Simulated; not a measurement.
Isolated molecules relaxed with PBE0-D4/def2-TZVP; ΔE leaves out vibrations. CBS: MP2 limit from def2 TZ/QZ plus the TZ coupled-cluster correction, frozen cores. This one scheme is used for every species. DFT in def2-TZVPP. Each species was taken in one conformer, which may not be the lowest.

Reaction (redistribution): `CO[SiH](C)S` + `CO[SiH2]N` → `C[SiH](N)S` + `CO[SiH2]OC`

```csv
level,ΔE (eV)
PBE0,0.05
SCS-MP2/def2-TZVPP,0.03
CCSD/def2-TZVPP,0.03
SCS-MP2/def2-QZVPP,0.03
```

(1) What does CCSD(T)/CBS give? (An estimate is asked.)

Largest T1 diagnostic among the species: 0.011.

Results:

(1) The program gave: +0.04 eV. The listed levels differ from it by 0.01, -0.01, -0.01, -0.01 eV.

In def2-TZVPP, CCSD(T) changes the Hartree–Fock value by +0.03 eV (the triples alone add +0.01 eV) and MP2 changes it by +0.04 eV.

CCSD(T)/CBS has its own doubt, a few kJ/mol and more with outer-core shells, so smaller differences from it don't rank the levels.

Wall time of a run on species here: PBE0-D4/def2-TZVP vibrational analysis, 3.4 min. It ran on 4 threads of Intel Xeon Platinum 8259CL. Shared host; development build.
